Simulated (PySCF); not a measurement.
This PySCF input asks for the NMR shieldings of SMILES [C](=O)(O)[Ge@@H]1[CH2]CSC[S]1, C₄H₈GeO₂S₂; the geometry comes from GFN2-xTB.

```python
import basis_set_exchange as bse
import numpy as np
from pyscf import gto, dft
from pyscf.prop import nmr

atoms = """
O     3.089031   -0.657889   -1.319053
C     2.580869    0.326673   -0.870816
O     3.149561    1.524272   -0.851418
Ge    0.762912    0.466776   -0.037486
C     0.048209   -1.270869    0.662226
C    -1.398089   -1.170462    1.117043
S    -2.559023   -0.861144   -0.256770
C    -2.201279    0.874624   -0.603265
S    -0.675715    1.206295   -1.570023
H     4.028738    1.516742   -1.274071
H     0.820837    1.500241    1.095915
H     0.664315   -1.595349    1.502899
H     0.136204   -2.024454   -0.122819
H    -1.735634   -2.112456    1.551458
H    -1.537433   -0.373274    1.850819
H    -3.018223    1.239180   -1.220089
H    -2.162278    1.423124    0.335539
"""
names = dict.fromkeys(["O", "C", "Ge", "S", "H"], "pcSseg-1")
basis = {el: gto.basis.parse(bse.get_basis(n, elements=[el], fmt="nwchem")) for el, n in names.items()}
mol = gto.M(atom=atoms, basis=basis, charge=0, verbose=0)
mf = dft.RKS(mol, xc="PBE0")
mf.grids.level = 2
mf.grids.alignment = dft.numint.BLKSIZE   # the property module wants whole blocks of grid points
mf.conv_tol = 1e-9
mf.kernel()

calc = nmr.RKS(mf)   # GIAO
C = mf.mo_coeff
Co = C[:, mf.mo_occ > 0]
resp = mf.gen_response(singlet=True, hermi=2)
def vind(x):   # induced exchange potential for any number of trial vectors
    d = np.einsum("pi,xij,qj->xpq", C, 2 * x.reshape(-1, C.shape[1], Co.shape[1]), Co, optimize=True)
    return np.einsum("xpq,pi,qj->xij", resp(d - d.transpose(0, 2, 1)), C, Co, optimize=True).ravel()
mo1, _ = nmr.rhf.solve_mo1(calc, with_cphf=vind)
sigma = calc.kernel(mo1)
for i, s in enumerate(sigma):   # ppm
    w = np.linalg.eigvalsh((s + s.T) / 2)
    print("%2d %-2s iso %8.1f  s11 %8.1f  s22 %8.1f  s33 %8.1f" % (i, mol.atom_pure_symbol(i), w.mean(), *w))
```

Question: Give the expected output.

Answer: 
```
 0 O  iso   -157.4  s11   -457.9  s22   -239.1  s33    224.7
 1 C  iso      8.7  s11    -93.4  s22     47.0  s33     72.6
 2 O  iso    104.6  s11    -60.5  s22    139.5  s33    234.8
 3 Ge iso   1400.7  s11   1314.7  s22   1384.7  s33   1502.5
 4 C  iso    167.8  s11    152.7  s22    171.2  s33    179.4
 5 C  iso    147.0  s11    134.3  s22    141.0  s33    165.6
 6 S  iso    450.7  s11    296.2  s22    495.2  s33    560.6
 7 C  iso    141.2  s11    110.6  s22    146.7  s33    166.3
 8 S  iso    574.5  s11    323.5  s22    588.0  s33    812.1
 9 H  iso     25.1  s11     18.0  s22     22.6  s33     34.7
10 H  iso     25.9  s11     20.1  s22     21.0  s33     36.5
11 H  iso     30.4  s11     25.1  s22     28.3  s33     37.8
12 H  iso     29.9  s11     25.9  s22     28.3  s33     35.3
13 H  iso     28.6  s11     21.9  s22     27.2  s33     36.8
14 H  iso     28.7  s11     24.5  s22     28.0  s33     33.5
15 H  iso     27.9  s11     20.7  s22     27.3  s33     35.6
16 H  iso     27.7  s11     21.2  s22     28.1  s33     33.7
```

These numbers come from an equivalent density-fitted implementation of the same equations, which agrees with the script to about 0.01 ppm for H and up to a few tenths of a ppm for heavy atoms, so last digits may differ.

Relativistic effects, spin–orbit coupling among them, are left out; they matter for Ge and for the light atoms bonded to it.

Size and cost of the density-fitted run: 231 basis functions, 110 s wall time on 1 thread of an Arm Neoverse N1, shared host; peak memory 1 GiB.
